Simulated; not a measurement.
Calculated with an electronic-structure code (gas phase, PBE0-D4/def2-TZVP geometries, no zero-point term in ΔE). CCSD(T)/CBS is the MP2 limit (def2-TZVPP, def2-QZVPP) plus CCSD(T) − MP2 in def2-TZVPP, frozen cores. DFT in def2-TZVPP. B3LYP here is the variant with VWN-RPA as its local correlation; programs differ in this. Elements past krypton have def2 core potentials. For Br, Hf outer-core shells are correlated without core-valence functions, which leaves a few kJ/mol of doubt a bond. Scalar relativity is left out up to krypton. Each species was taken in one conformer, which may not be the lowest.

Consider the redistribution: `NB(S)Br` + `C[O][Hf]([Cl])([Cl])[Cl]` → `COB(S)Br` + `[NH2][Hf]([Cl])([Cl])[Cl]`.

Is it downhill or uphill in electronic energy at CCSD(T)/CBS, and by how much? (An estimate is asked.)

The program gave: Uphill: ΔE = +16.1 kcal/mol.

What do these levels give: PBE0-D4, B3LYP-D4, B2PLYP, PBE0, MP2/def2-TZVPP, CCSD(T)/def2-TZVPP? (Estimate.)

Computed: PBE0-D4 16.7, B3LYP-D4 16.7, B2PLYP 17.4, PBE0 17.0, MP2/def2-TZVPP 17.2, CCSD(T)/def2-TZVPP 16.6 kcal/mol.

Largest T1 diagnostic among the species: 0.014.

Wall times of runs on species here (7 to 9 atoms): PBE0-D4/def2-TZVPP single point (4 runs), 3.6 to 13 s each on 2 to 4 threads; PBE0-D4/def2-TZVP vibrational analysis (2 runs), 2.1 to 3 min each on 4 threads. They ran on AMD EPYC 7R13 or Arm Neoverse V1 (where recorded). Some hosts were shared, and the program was a development build.
